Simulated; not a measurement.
The same ligand exchange along the group O, S, Se.

Computed with an electronic-structure code on PBE0-D4/def2-TZVP structures; ΔE is electronic, products minus reactants. CCSD(T)/CBS adds triple-zeta CCSD(T) − MP2 to the extrapolated MP2 energy (def2 sets, frozen cores). This one scheme is used for every species. Functionals use def2-TZVPP. For Se outer-core shells are correlated without core-valence functions, which leaves a few kJ/mol of doubt a bond. Scalar relativity is left out up to krypton. Each species was taken in one conformer, which may not be the lowest.

```json
{"reaction": "`COB(F)F` + `N[SiH3]` → `FB(F)N[SiH3]` + CH₃OH", "CCSD(T)/CBS(def2) (eV)": "?"}
{"reaction": "`CSB(F)F` + `N[SiH3]` → `FB(F)N[SiH3]` + CH₃SH", "CCSD(T)/CBS(def2) (eV)": "-0.51"}
{"reaction": "`C[Se]B(F)F` + `N[SiH3]` → `FB(F)N[SiH3]` + `C[SeH]`", "CCSD(T)/CBS(def2) (eV)": "-0.58"}
```

Q: Fill in the missing values. (Best estimate.)

A: the program gave: `COB(F)F` + `N[SiH3]` → `FB(F)N[SiH3]` + CH₃OH: +0.19 eV.

Largest T1 diagnostic: 0.012, for `CSB(F)F`.

Wall-clock times of runs on species here: PBE0-D4/def2-TZVP vibrational analysis (8 runs), 7.5 s to 2.1 min each. They ran on 2 to 4 threads of various AMD EPYC, Arm Neoverse and Intel Xeon processors (where recorded), plus one NVIDIA H100 GPU for one of the runs. Some shared hosts and GPUs; development build.
